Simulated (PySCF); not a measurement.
# Computed properties of C2H4Cl2Si, SMILES C(/Cl)=C/[SiH2]Cl

C2H4Cl2Si, SMILES Cl/C=C\[SiH2]Cl. Geometry: PBE0-D3(BJ)/def2-SVP. The structure was generated by enumeration; whether it is a known compound was not checked. Other conformers were not sampled. All values are computed for the isolated molecule unless a solvent is named; none is compared with measurement here.

**Structure.** The optimised structure has Cs symmetry. All 21 harmonic modes at PBE0-D3(BJ)/def2-SVP (PySCF) are real, so it is a minimum. With heavy atoms numbered as in [Cl:1]/[CH:2]=[CH:3]\[SiH2:4][Cl:5], the shortest bond between them is C2–C3 at 1.333 Å and the longest Si4–Cl5 at 2.074 Å.

**Vibrations.** The strongest infrared lines (harmonic, unscaled, degenerate partners summed) lie at 863 cm⁻¹ (309 km/mol, H 83 %, C 10 %), 1668 cm⁻¹ (118 km/mol, C 96 %), 2262 cm⁻¹ (97 km/mol, H 95 %). The softest mode is at 44 cm⁻¹ and the zero-point energy is 33.0 kcal/mol.

**Electronic structure.** B3LYP/def2-TZVP (PySCF) places the frontier levels at -7.68 and -1.35 eV, a gap of 6.33 eV, and gives a dipole moment of 1.68 D and a mean polarisability of 72.8 bohr³. PBE/def2-TZVP (PySCF) at the same geometry gives -6.76 and -2.09 eV, so its gap is 1.66 eV narrower. An orbital gap is neither the optical nor the fundamental gap.

**Excitations.** TDA-B3LYP/def2-SVPD (PySCF) has S1 at 6.27 eV (198 nm, f = 0.001, dark); the most intense of the 10 singlets computed lies at 6.37 eV (f = 0.23). T1 (TDA) is at 3.95 eV, 2.32 eV under S1. TDA-PBE/def2-SVPD (PySCF) puts S1 at 5.54 eV. No vertical singlet excitation falls in the visible range (under 3.1 eV).

**NMR.** GIAO shifts at PBE0/pcSseg-1 (PySCF) (non-relativistic, atoms alike by connectivity averaged): ¹³C from 135.7 to 152.6 ppm against TMS; ¹H from 5.8 to 7.0 ppm against TMS; ²⁹Si at -20.8 ppm against TMS. Without spin–orbit terms, shifts of atoms bonded to Cl or Br come out too high.

**Solvation.** SMD-M06-2X/def2-SVP (PySCF) gives 0.8 kcal/mol in water, -3.3 kcal/mol in benzene, -3.0 kcal/mol in n-hexane (1 M in both phases, gas-phase geometry); of these solvents benzene holds the molecule best.
